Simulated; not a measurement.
Species: Lr19+. Configuration: [Xe] 4f14 5d10 5f4 6s1.5 7s0.5 (fractional occupations, a model configuration). Method: scalar-relativistic Kohn-Sham, r2SCAN, spin-polarised, spherical densities, finite nucleus; open shells are filled with parallel spins first (spin-orbit coupling, left out, can overturn this in heavy ions); meta-GGA in the generalised Kohn-Sham scheme; Fermi nuclear charge, rms radius 5.95 fm (estimated from 0.836 A^(1/3) + 0.57 fm); computed with a radial shooting solver on a logarithmic mesh with Libxc functionals.

Local quantities along the radius. ELF = 1/(1 + alpha^2) is the electron localisation function; alpha = (tau - tau_W)/tau_unif compares the Pauli kinetic energy density with that of the uniform gas (summed over spins); r v_xc is r times the local exchange-correlation potential of spin up (hartree bohr, multiplicative part alone); -r V(r) is the screened charge that the Kohn-Sham potential of spin up presents (atomic units); s = |grad rho|/(2 (3 pi^2)^(1/3) rho^(4/3)) is the reduced gradient. tau is taken from the large components.

r (bohr),ELF,alpha,r v_xc,-r V(r),s
0.0007593,1.000,0.01630,-0.1846,102.5,1.083
0.001013,1.000,0.01939,-0.2140,102.3,0.9473
0.001362,0.999,0.02404,-0.2514,102.0,0.8417
0.001816,0.999,0.03098,-0.2953,101.7,0.7683
0.002442,0.998,0.04265,-0.3480,101.2,0.7204
0.003283,0.996,0.06330,-0.4080,100.6,0.6985
0.004378,0.990,0.1018,-0.4726,99.76,0.7016
0.005886,0.967,0.1852,-0.5463,98.72,0.7274
0.007851,0.880,0.3689,-0.6169,97.42,0.7623
0.01056,0.623,0.7781,-0.5881,95.62,0.7584
0.01408,0.366,1.315,-0.5710,93.45,0.6180
0.01893,0.381,1.276,-0.6911,90.80,0.3712
0.02525,0.616,0.7899,-0.8996,87.67,0.2831
0.03394,0.750,0.5776,-1.046,83.68,0.3629
0.04527,0.619,0.7851,-1.075,79.01,0.4694
0.06086,0.356,1.345,-0.9988,73.33,0.3751
0.08118,0.513,0.9738,-1.300,67.35,0.1968
0.1091,0.700,0.6548,-1.542,60.48,0.3189
0.1467,0.425,1.163,-1.345,52.91,0.4318
0.1957,0.418,1.179,-1.520,45.67,0.1677
0.2631,0.711,0.6374,-1.887,38.64,0.2856
0.3509,0.490,1.019,-1.533,32.34,0.5352
0.4718,0.360,1.333,-1.403,27.31,0.3046
0.6293,0.678,0.6890,-1.790,23.97,0.3714
0.8461,0.557,0.8918,-1.548,21.57,0.7550
1.128,0.210,1.941,-0.8908,20.17,1.543
1.517,0.027,5.970,-0.6137,19.68,2.010
2.024,0.537,0.9293,-0.8546,19.86,3.162
2.721,0.921,0.2935,0.4180,18.58,13.17
3.629,0.855,0.4123,0.7823,18.22,93.12

On this mesh the ELF has minima near r = 0.016, 0.061, 0.17, 0.41, 1.5 bohr, which separate the shells, and maxima near 0.034 (0.75), 0.11 (0.70), 0.26 (0.71), 0.63 (0.68), 2.7 (0.92).

The run behind this took 0.36 s of wall time on one thread (processor not recorded).
